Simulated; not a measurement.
The numbers below are computed, except where a source is named.
Task: Coherent X-ray form factor from a spherical all-electron density. Code: a radial shooting solver on a logarithmic mesh with Libxc functionals. Model: scalar-relativistic Kohn-Sham, PBE, spin-unpolarised, spherical densities, point nucleus.

sin(theta)/lambda (1/angstrom)  f0 (electrons)
0.05                                    80.687
0.1                                     79.763
0.15                                    78.277
0.2                                     76.301
0.25                                    73.928
0.3                                     71.258
0.4                                     65.432
0.5                                     59.532
0.6                                     54.031
0.8                                     44.952
1                                       38.232
1.25                                    31.923
1.5                                     26.904
2                                       19.516

The species is in the configuration that NIST lists as its ground one. Which atom or ion scatters so?

Result: The californium ion Cf17+, [Hg] 5f1. Extrapolating in s^2 from the first two rows gives f0(0) = 81.0, near the electron count 81; among species with that count, the fall with angle is slower the higher Z, and the table is that of Z = 98; from so few rows the species is fixed only to a neighbour or two.

The run behind this took 0.18 s on one thread (processor not recorded).
